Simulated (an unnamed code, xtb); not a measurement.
Final energies of [SnI3]+ (drawn as [I][Sn+]([I])[I]), multiplicity 1 in kcal/mol relative to the start "every atom displaced at random, sigma 0.30 A", each level at its own relaxed geometry (xtb for GFN2-xTB, else the unnamed code in def2-TZVP with def2 ECPs; the unnamed code runs restricted). A star marks a level that ends at another structure (bonds, symmetry or shape) than PBE0. A few starts can't show that the lowest structure is among them.

The structure taken as zero, at PBE0/def2-TZVP with def2 ECPs:

```xyz
4

Sn     0.0002    -0.0001     0.0001
I      2.4183    -0.2573    -0.8955
I     -0.7404    -1.2899     2.1222
I     -1.6780     1.5474    -1.2268
```
Charge +1, spin multiplicity 1.

Some of these ends are very flat (a mode under 20 cm⁻¹), so their symmetry is not resolved and earns no star.

| start | ends at PBE0 as | GFN2-xTB | PBE | PBE0 |
|---|---|---|---|---|
| every atom displaced at random, sigma 0.30 A | same bonds (D3h) | 0.0 | 0.0 | 0.0 |
| positions of Sn1 and I4 exchanged | lost Sn–I; formed I–I (bonds: 1 I–I, 2 I–Sn) (Cs) | -13.0* | 8.9 | 13.5 |

* positions of Sn1 and I4 exchanged, GFN2-xTB: lost Sn–I; formed I–I (bonds: 1 I–I, 2 I–Sn) (Cs); against PBE0: I–Sn 2.67/3.15 against 2.67/2.96 Å; sorted bond angles differing by up to 16°.
